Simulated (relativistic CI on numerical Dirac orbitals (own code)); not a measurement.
Sensitivity of the levels of Po XXIII to α

These numbers are calculated, not measured: Dirac-Coulomb-Breit CI, separate exchange-only KLI orbitals for each configuration, derivatives by finite differences, unscaled Slater integrals, QED left out (own radial code, finite nucleus).

CI space (outside the closed core [Kr] 4d10): 4f¹⁴5s², 4f¹⁴5s5p, 4f¹⁴5s5d, 4f¹³5s²5p, 4f¹⁴5p², 4f¹³5p³, 4f¹⁴5d², 4f¹³5p5d². Double excitations out of closed p, d and f shells are left out; levels of such configurations are missing from the list, as are those of other unlisted configurations, and high levels can miss mixing partners.

With x = (α/α₀)² − 1 an excitation energy changes as ω = ω₀ + qx; K = 2q/ω₀ is the relative enhancement. Terms are leading LS components, so labels can repeat.

Lowest level 4f¹⁴5s² ¹S0.

| Level | ω₀ (cm⁻¹) | q (cm⁻¹) | K |
| --- | --- | --- | --- |
| 4f¹⁴5s5p ³P°0 | 367598 | 73030 | 0.397 |
| 4f¹⁴5s5p ³P°1 | 399337 | 86180 | 0.432 |
| 4f¹⁴5s5p ³P°2 | 671279 | 473700 | 1.41 |
| 4f¹⁴5s5p ¹P°1 | 754081 | 460300 | 1.22 |
| 4f¹³5s²5p ³D3 | 801556 | -620900 | -1.55 |
| 4f¹³5s²5p ³G4 | 805451 | -620900 | -1.54 |
| 4f¹⁴5p² ³P0 | 845956 | 166400 | 0.393 |
| 4f¹³5s²5p ³G3 | 850035 | -577900 | -1.36 |
| 4f¹³5s²5p ³F2 | 858875 | -573800 | -1.34 |
| 4f¹³5s²5p ³G5 | 1102417 | -218500 | -0.396 |
| 4f¹³5s²5p ³D2 | 1105723 | -205100 | -0.371 |
| 4f¹³5s²5p ¹F3 | 1114555 | -218900 | -0.393 |
| 4f¹⁴5p² ³P1 | 1118692 | 554400 | 0.991 |
| 4f¹³5s²5p ³F4 | 1123295 | -217500 | -0.387 |
| 4f¹⁴5p² ¹D2 | 1124605 | 541600 | 0.963 |
| 4f¹³5s²5p ³D1 | 1141671 | -173800 | -0.304 |
| 4f¹³5s²5p ³G4 | 1155343 | -174300 | -0.302 |
| 4f¹³5s²5p ³F2 | 1163899 | -174600 | -0.3 |
| 4f¹³5s²5p ³F3 | 1169910 | -174000 | -0.298 |
| 4f¹⁴5s5d ³D1 | 1354131 | 497100 | 0.734 |
| 4f¹⁴5s5d ³D2 | 1361911 | 548000 | 0.805 |
| 4f¹⁴5p² ³P2 | 1398828 | 757900 | 1.08 |
| 4f¹⁴5s5d ³D3 | 1408942 | 555200 | 0.788 |

At this charge energies of transitions that change n are usually good to better than 1 %, and those within a shell (Δn = 0) to a few per cent.
